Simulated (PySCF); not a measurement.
PySCF input (TPSSh/def2-TZVPD):

```python
from pyscf import gto, scf, dft

mol = gto.M(
    atom='''
    Na   -0.00000000   -0.00000000   -0.86720303
    F     0.00000000    0.00000000    1.05991481
    ''',
    basis='def2-tzvpd',
    charge=0,
    spin=0,
    verbose=4,
)

mf = dft.RKS(mol, xc='tpssh').density_fit(auxbasis='def2-universal-jkfit')
mf.grids.level = 3
mf.conv_tol = 1e-9
mf.max_cycle = 100
mf.max_memory = 1500
mf.kernel()
if not mf.converged:
    mf = mf.newton()
    mf.kernel(mf.make_rdm1())
mf.analyze()
```

Output:

```
PySCF version 2.14.0

[INPUT] verbose = 4
[INPUT] num. atoms = 2
[INPUT] num. electrons = 20
[INPUT] charge = 0
[INPUT] spin (= nelec alpha-beta = 2S) = 0
[INPUT] symmetry False subgroup None
[INPUT] Mole.unit = angstrom
[INPUT] Symbol           X                Y                Z      unit          X                Y                Z       unit  Magmom
[INPUT]  1 Na     0.000000000000   0.000000000000  -0.867203030000 AA    0.000000000000   0.000000000000  -1.638776221093 Bohr   0.0
[INPUT]  2 F      0.000000000000   0.000000000000   1.059914810000 AA    0.000000000000   0.000000000000   2.002948706270 Bohr   0.0

nuclear repulsion = 27.1849197769245
number of shells = 27
number of NR pGTOs = 111
number of NR cGTOs = 75
basis = def2-tzvpd
ecp = {}

******** <class 'pyscf.df.df_jk.DFRKS'> ********
method = DFRKS
initial guess = minao
damping factor = 0
level_shift factor = 0
DIIS = <class 'pyscf.scf.diis.CDIIS'>
diis_start_cycle = 1
diis_space = 8
diis_damp = 0
SCF conv_tol = 1e-09
SCF conv_tol_grad = None
SCF max_cycles = 100
direct_scf = False
XC library pyscf.dft.libxc version 7.1.2
    S. Lehtola, C. Steigemann, M. J. T. Oliveira, and M. A. L. Marques,  SoftwareX 7, 1–5 (2018)
XC functionals = tpssh
    V. N. Staroverov, G. E. Scuseria, J. Tao, and J. P. Perdew,  J. Chem. Phys. 119, 12129 (2003)
radial grids:
    Treutler-Ahlrichs [JCP 102, 346 (1995); DOI:10.1063/1.469408] (M4) radial grids

becke partition: Becke, JCP 88, 2547 (1988); DOI:10.1063/1.454033
pruning grids: <function nwchem_prune>
grids dens level: 3
symmetrized grids: False
atomic radii adjust function: <function treutler_atomic_radii_adjust>
small_rho_cutoff = 0
Set gradient conv threshold to 3.16228e-05
Initial guess from minao.
tot grids = 32368
******** <class 'pyscf.df.df.DF'> ********
auxbasis = def2-universal-jkfit
init E= -262.042241307266
  HOMO = -0.486628528078134  LUMO = -0.0838544761374962  gap/eV = 10.96004
cycle= 1 E= -262.083422655019  delta_E= -0.0412  |g|= 0.876  |ddm|= 0.858
  HOMO = 0.00127436275284956  LUMO = 0.0179233650322149  gap/eV = 0.45304
cycle= 2 E= -253.580625911927  delta_E=  8.5  |g|= 4.35  |ddm|= 2.46
  HOMO = -0.279221707925835  LUMO = -0.0617741263217297  gap/eV = 5.91705
cycle= 3 E= -262.219081961834  delta_E= -8.64  |g|= 0.174  |ddm|= 2.36
  HOMO = -0.195055301175622  LUMO = -0.0573635923175928  gap/eV = 3.74678
cycle= 4 E= -262.22210578147  delta_E= -0.00302  |g|= 0.0879  |ddm|= 0.146
  HOMO = -0.207971699680868  LUMO = -0.0604125530877937  gap/eV = 4.01529
cycle= 5 E= -262.223255189494  delta_E= -0.00115  |g|= 0.0267  |ddm|= 0.0341
  HOMO = -0.211216886293864  LUMO = -0.060683528195618  gap/eV = 4.09622
cycle= 6 E= -262.223357799913  delta_E= -0.000103  |g|= 0.00684  |ddm|= 0.0108
  HOMO = -0.212486180675956  LUMO = -0.0607896236336316  gap/eV = 4.12787
cycle= 7 E= -262.223365399434  delta_E= -7.6e-06  |g|= 0.000213  |ddm|= 0.00338
  HOMO = -0.212445979016658  LUMO = -0.0607364394071297  gap/eV = 4.12823
cycle= 8 E= -262.22336540519  delta_E= -5.76e-09  |g|= 3.25e-05  |ddm|= 0.000201
  HOMO = -0.212444555840662  LUMO = -0.0607268152961495  gap/eV = 4.12845
cycle= 9 E= -262.223365405364  delta_E= -1.73e-10  |g|= 7.5e-06  |ddm|= 3.72e-05
  HOMO = -0.212440802972602  LUMO = -0.0607247057284468  gap/eV = 4.12841
Extra cycle  E= -262.223365405347  delta_E= 1.65e-11  |g|= 1.29e-05  |ddm|= 8.22e-06
converged SCF energy = -262.223365405347
**** SCF Summaries ****
Total Energy =                        -262.223365405347465
Nuclear Repulsion Energy =              27.184919776924495
One-electron Energy =                 -423.694635783260253
Two-electron Energy =                  134.286350600988271
Two-electron Coulomb Energy =          159.289703187493132
DFT Exchange-Correlation Energy =      -25.003352586504860
HOMO-LUMO gap [eV] =                     4.128405287558577
**** MO energy ****
MO #1   energy= -38.3738008096107  occ= 2
MO #2   energy= -24.3974927938715  occ= 2
MO #3   energy= -2.18273489132162  occ= 2
MO #4   energy= -1.10962731314255  occ= 2
MO #5   energy= -1.10962731314252  occ= 2
MO #6   energy= -1.10836860123222  occ= 2
MO #7   energy= -0.925486382312208 occ= 2
MO #8   energy= -0.221274453382999 occ= 2
MO #9   energy= -0.212440802972618 occ= 2
MO #10  energy= -0.212440802972602 occ= 2
MO #11  energy= -0.0607247057284468 occ= 0
MO #12  energy= 0.00431592176886113 occ= 0
MO #13  energy= 0.00431592176891722 occ= 0
MO #14  energy= 0.0168044946236727 occ= 0
MO #15  energy= 0.0405342926219015 occ= 0
MO #16  energy= 0.0432548799264847 occ= 0
MO #17  energy= 0.0432548799265546 occ= 0
MO #18  energy= 0.0686222411384863 occ= 0
MO #19  energy= 0.152824698850934  occ= 0
MO #20  energy= 0.168273715558416  occ= 0
MO #21  energy= 0.168273715558428  occ= 0
MO #22  energy= 0.186914300520665  occ= 0
MO #23  energy= 0.186914300520748  occ= 0
MO #24  energy= 0.204543620738051  occ= 0
MO #25  energy= 0.204543687200014  occ= 0
MO #26  energy= 0.208668761682376  occ= 0
MO #27  energy= 0.285205765274431  occ= 0
MO #28  energy= 0.285205765274496  occ= 0
MO #29  energy= 0.316053621421801  occ= 0
MO #30  energy= 0.387968615774753  occ= 0
MO #31  energy= 0.589352272501603  occ= 0
MO #32  energy= 0.589352950125408  occ= 0
MO #33  energy= 0.638810084109821  occ= 0
MO #34  energy= 0.706581770980488  occ= 0
MO #35  energy= 0.706581770980526  occ= 0
MO #36  energy= 0.828219859476923  occ= 0
MO #37  energy= 0.828219859476959  occ= 0
MO #38  energy= 0.881867782457157  occ= 0
MO #39  energy= 1.02401587376101   occ= 0
MO #40  energy= 1.02401588007729   occ= 0
MO #41  energy= 1.03937241172041   occ= 0
MO #42  energy= 1.10047569699201   occ= 0
MO #43  energy= 1.10047569699208   occ= 0
MO #44  energy= 1.13298943912406   occ= 0
MO #45  energy= 1.24449383776909   occ= 0
MO #46  energy= 1.24449383776915   occ= 0
MO #47  energy= 1.38748675137272   occ= 0
MO #48  energy= 2.38677150908292   occ= 0
MO #49  energy= 2.38678019294859   occ= 0
MO #50  energy= 2.4533406967814    occ= 0
MO #51  energy= 2.45334069678151   occ= 0
MO #52  energy= 2.56920328056143   occ= 0
MO #53  energy= 3.47377685284959   occ= 0
MO #54  energy= 3.47377685284965   occ= 0
MO #55  energy= 3.50154080959112   occ= 0
MO #56  energy= 4.08577818125593   occ= 0
MO #57  energy= 4.21705237464847   occ= 0
MO #58  energy= 5.66295458473512   occ= 0
MO #59  energy= 5.66295471134477   occ= 0
MO #60  energy= 5.69508367608848   occ= 0
MO #61  energy= 5.69508367608853   occ= 0
MO #62  energy= 5.77778606414957   occ= 0
MO #63  energy= 7.09467873102262   occ= 0
MO #64  energy= 7.09478284430883   occ= 0
MO #65  energy= 7.10050561422442   occ= 0
MO #66  energy= 7.10050561422444   occ= 0
MO #67  energy= 7.11110272863385   occ= 0
MO #68  energy= 7.11110272863389   occ= 0
MO #69  energy= 7.15257216651525   occ= 0
MO #70  energy= 8.62371802829449   occ= 0
MO #71  energy= 8.62421280843672   occ= 0
MO #72  energy= 8.67274522533559   occ= 0
MO #73  energy= 8.6727452253356    occ= 0
MO #74  energy= 8.74439421874207   occ= 0
MO #75  energy= 57.1693820973436   occ= 0
 ** Mulliken pop on meta-lowdin orthogonal AOs  **
 ** Mulliken pop  **
pop of  0 Na 1s           1.99998
pop of  0 Na 2s           1.99957
pop of  0 Na 3s           0.07590
pop of  0 Na 4s           0.00166
pop of  0 Na 5s           0.00153
pop of  0 Na 2px          1.99957
pop of  0 Na 2py          1.99957
pop of  0 Na 2pz          1.99931
pop of  0 Na 3px          0.00471
pop of  0 Na 3py          0.00471
pop of  0 Na 3pz          0.00042
pop of  0 Na 4px          0.00040
pop of  0 Na 4py          0.00040
pop of  0 Na 4pz          0.00079
pop of  0 Na 5px          0.00156
pop of  0 Na 5py          0.00156
pop of  0 Na 5pz          0.00038
pop of  0 Na 6px          0.00002
pop of  0 Na 6py          0.00002
pop of  0 Na 6pz          0.00024
pop of  0 Na 3dxy         0.00000
pop of  0 Na 3dyz         0.00346
pop of  0 Na 3dz^2        0.00025
pop of  0 Na 3dxz         0.00346
pop of  0 Na 3dx2-y2      0.00000
pop of  0 Na 4dxy         0.00000
pop of  0 Na 4dyz         0.00047
pop of  0 Na 4dz^2        0.00071
pop of  0 Na 4dxz         0.00047
pop of  0 Na 4dx2-y2      0.00000
pop of  0 Na 5dxy         0.00000
pop of  0 Na 5dyz         0.00006
pop of  0 Na 5dz^2        0.00080
pop of  0 Na 5dxz         0.00006
pop of  0 Na 5dx2-y2      0.00000
pop of  1 F 1s            1.99998
pop of  1 F 2s            1.96429
pop of  1 F 3s            0.00162
pop of  1 F 4s            0.00009
pop of  1 F 5s            0.00027
pop of  1 F 6s            0.00026
pop of  1 F 2px           1.97081
pop of  1 F 2py           1.97081
pop of  1 F 2pz           1.93878
pop of  1 F 3px           0.01663
pop of  1 F 3py           0.01663
pop of  1 F 3pz           0.01167
pop of  1 F 4px           0.00052
pop of  1 F 4py           0.00052
pop of  1 F 4pz           0.00012
pop of  1 F 5px           0.00010
pop of  1 F 5py           0.00010
pop of  1 F 5pz           0.00037
pop of  1 F 3dxy          0.00000
pop of  1 F 3dyz          0.00062
pop of  1 F 3dz^2         0.00062
pop of  1 F 3dxz          0.00062
pop of  1 F 3dx2-y2       0.00000
pop of  1 F 4dxy          0.00000
pop of  1 F 4dyz          0.00060
pop of  1 F 4dz^2         0.00031
pop of  1 F 4dxz          0.00060
pop of  1 F 4dx2-y2       0.00000
pop of  1 F 5dxy          0.00000
pop of  1 F 5dyz          0.00046
pop of  1 F 5dz^2         0.00007
pop of  1 F 5dxz          0.00046
pop of  1 F 5dx2-y2       0.00000
pop of  1 F 4f-3          0.00000
pop of  1 F 4f-2          0.00000
pop of  1 F 4f-1          0.00000
pop of  1 F 4f+0          0.00000
pop of  1 F 4f+1          0.00000
pop of  1 F 4f+2          0.00000
pop of  1 F 4f+3          0.00000
 ** Mulliken atomic charges  **
charge of    0Na =      0.89795
charge of    1F =     -0.89795
Dipole moment(X, Y, Z, Debye): -0.00000,  0.00000, -7.94872
```
